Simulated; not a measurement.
`CB[Si]1(N)C=N1` + H–F → `N[Si]1(F)C=N1` + `BC`  (cleavage of the Si–B bond)

Calculated with an electronic-structure code (gas phase, PBE0-D4/def2-TZVP geometries, no zero-point term in ΔE). CBS: MP2 limit from def2 TZ/QZ plus the TZ coupled-cluster correction, frozen cores. This one scheme is used for every species. DFT in def2-TZVPP. One conformer a species, not always the lowest.

`CB[Si]1(N)C=N1`:

```xyz
13

C     1.793    0.974   -0.898
B     0.270    1.051   -0.598
Si   -0.779   -0.353    0.314
N     0.025   -1.817    0.675
C    -2.278    0.055    1.212
N    -2.575   -0.403    0.066
H     2.297    1.941   -0.816
H     2.354    0.219   -0.345
H     1.860    0.709   -1.967
H    -0.355    2.010   -0.955
H     0.735   -2.178    0.060
H    -0.409   -2.546    1.216
H    -2.939    0.339    2.035
```

H–F:

Z-matrix (Å, degrees):
```
F
H 1 0.920
```

`N[Si]1(F)C=N1`:

Z-matrix (Å, degrees):
```
Si
F 1 1.585
C 1 1.745 2 122.7
N 1 1.678 2 105.7 3 -162.2
N 1 1.736 2 119.4 3 51.8
H 3 1.094 1 166.5 2 -82.9
H 4 1.004 1 123.3 2 -177.5
H 4 1.004 1 122.5 2 -1.1
```

`BC`:

```xyz
7

B     0.747    0.408   -0.219
C    -0.563   -0.277    0.239
H     0.726    1.475   -0.765
H     1.805   -0.142   -0.098
H    -1.391    0.400    0.457
H    -0.874   -0.853   -0.652
H    -0.449   -1.010    1.039
```

```csv
level,ΔE (kJ/mol)
ωB97M-V,-148.1
PBE0,-128.0
SCS-MP2/def2-QZVPP,-152.4
HF/CBS(def2),-192.5
```

(1) What does CCSD(T)/CBS give? (Estimate.)

Largest T1 diagnostic among the species: 0.018.

## Answers

(1) The calculation gave: -138.7 kJ/mol. The listed levels differ from it by -9.4, 10.7, -13.7, -53.8 kJ/mol.

In def2-TZVPP, CCSD(T) changes the Hartree–Fock value by +51.7 kJ/mol (the triples alone add +9.5 kJ/mol) and MP2 changes it by +47.2 kJ/mol. The D4 term adds +8.5 kJ/mol with B3LYP and +5.1 kJ/mol with PBE0; it sums over pairs of atoms, weighted by their polarisabilities, and B3LYP, whose exchange is more repulsive, gets the larger term. From PBE to PBE0 (25 % exact exchange), in def2-TZVPP and without D4, ΔE moves by −17.7 kJ/mol.

B3LYP here is the variant with VWN-RPA as its local correlation; programs differ in this.

CCSD(T)/CBS has its own doubt, a few kJ/mol and more with outer-core shells, so smaller differences from it don't rank the levels.

Wall-clock times of runs on species here (2 to 13 atoms): PBE0-D4/def2-TZVPP single point (4 runs), 0.15 to 3.2 s each on 2 to 4 threads; B97M-V/def2-TZVPP single point (3 runs), 0.45 to 9.5 s each on 2 threads; wB97M-V/def2-TZVPP single point (4 runs), 0.55 to 12 s each on 2 to 4 threads; MP2/def2-QZVPP single point (2 runs), 17 to 26 s each on 2 to 4 threads; PBE0-D4/def2-TZVP vibrational analysis (3 runs), 1.2 s to 1.9 min each on 2 threads; CCSD(T)/def2-TZVPP single point (4 runs), 0.25 s to 14 min each on 2 to 4 threads. The processor was Arm Neoverse V2 (where recorded). Some hosts were shared, and the program was a development build.
